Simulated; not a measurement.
C3H9EuN6⁻, that is Eu(fmdH)3 with one electron more. Charge -1, multiplicity 6. Geometry PBE-D4/def2-SVP, that of the neutral septet; atoms count from 1.

```xyz
19

Eu    0.098   -0.190   -0.023
N     1.451    1.694    0.849
C     0.635    1.869    1.890
N    -0.236    0.906    2.186
H     2.041    2.510    0.664
H     0.670    2.814    2.490
H    -0.868    1.161    2.950
N     1.742   -1.708   -1.113
C     1.409   -2.744   -0.343
N     0.455   -2.580    0.573
H     2.466   -1.936   -1.799
H     1.920   -3.734   -0.465
H     0.284   -3.423    1.128
N    -0.807    1.127   -1.932
C    -2.063    0.913   -1.542
N    -2.297   -0.045   -0.642
H    -0.717    1.927   -2.563
H    -2.902    1.534   -1.946
H    -3.280   -0.096   -0.362
```

In the def2 sets Eu takes a core potential; there is no spin–orbit coupling. With an open 4f shell the SCF may have ended on a state above the lowest. The charge -1 sextet is spin-contaminated (final ⟨S²⟩ up to 9.75, 8.75 for a pure state). The highest occupied level of the charge -1 sextet lies above zero (up to 2.28 eV). By energy differences it is unbound by 1.27 eV (vertical, against the charge 0 septet, at PBE0-D4/def2-TZVP) and held by the finite basis. At PBE0-D4/def2-TZVP a octet of charge -1 lies 2.58 eV below the sextet at the same geometry.

Question: Estimate the Mulliken populations from the PBE0/def2-TZVP orbitals of the program.

Answer: 
```json
{"atom": "Eu1", "charge (e)": "0.94", "spin (α − β)": "5.01", "d electrons": "10.61"}
{"atom": "N2", "charge (e)": "-0.63", "spin (α − β)": "-0.02", "d electrons": "–"}
{"atom": "C3", "charge (e)": "0.24", "spin (α − β)": "0.07", "d electrons": "–"}
{"atom": "N4", "charge (e)": "-0.62", "spin (α − β)": "-0.02", "d electrons": "–"}
{"atom": "H5", "charge (e)": "0.17", "spin (α − β)": "-0.01", "d electrons": "–"}
{"atom": "H6", "charge (e)": "0.04", "spin (α − β)": "0.00", "d electrons": "–"}
{"atom": "H7", "charge (e)": "0.16", "spin (α − β)": "-0.02", "d electrons": "–"}
{"atom": "N8", "charge (e)": "-0.62", "spin (α − β)": "-0.01", "d electrons": "–"}
{"atom": "C9", "charge (e)": "0.19", "spin (α − β)": "0.02", "d electrons": "–"}
{"atom": "N10", "charge (e)": "-0.62", "spin (α − β)": "-0.01", "d electrons": "–"}
{"atom": "H11", "charge (e)": "0.17", "spin (α − β)": "-0.01", "d electrons": "–"}
{"atom": "H12", "charge (e)": "0.04", "spin (α − β)": "0.00", "d electrons": "–"}
{"atom": "H13", "charge (e)": "0.17", "spin (α − β)": "-0.01", "d electrons": "–"}
{"atom": "N14", "charge (e)": "-0.62", "spin (α − β)": "-0.02", "d electrons": "–"}
{"atom": "C15", "charge (e)": "0.24", "spin (α − β)": "0.07", "d electrons": "–"}
{"atom": "N16", "charge (e)": "-0.63", "spin (α − β)": "-0.02", "d electrons": "–"}
{"atom": "H17", "charge (e)": "0.16", "spin (α − β)": "-0.02", "d electrons": "–"}
{"atom": "H18", "charge (e)": "0.04", "spin (α − β)": "0.00", "d electrons": "–"}
{"atom": "H19", "charge (e)": "0.17", "spin (α − β)": "-0.01", "d electrons": "–"}
```
Mulliken values depend strongly on the basis.

Question: Where does the spin sit?

Answer: Summed by element: Eu 5.01, N -0.08, C 0.16, H -0.08, of 5 unpaired in all. Largest on single atoms: Eu1 5.01, C3 0.07, C15 0.07.

Question: And the Mayer bond orders between heavy atoms (over 0.3)?

Answer: Eu1–N2 0.31 (2.48 Å); Eu1–N16 0.31 (2.48 Å); N2–C3 1.50 (1.33 Å); C3–N4 1.52 (1.33 Å); N8–C9 1.51 (1.33 Å); C9–N10 1.51 (1.33 Å); N14–C15 1.52 (1.33 Å); C15–N16 1.50 (1.33 Å).
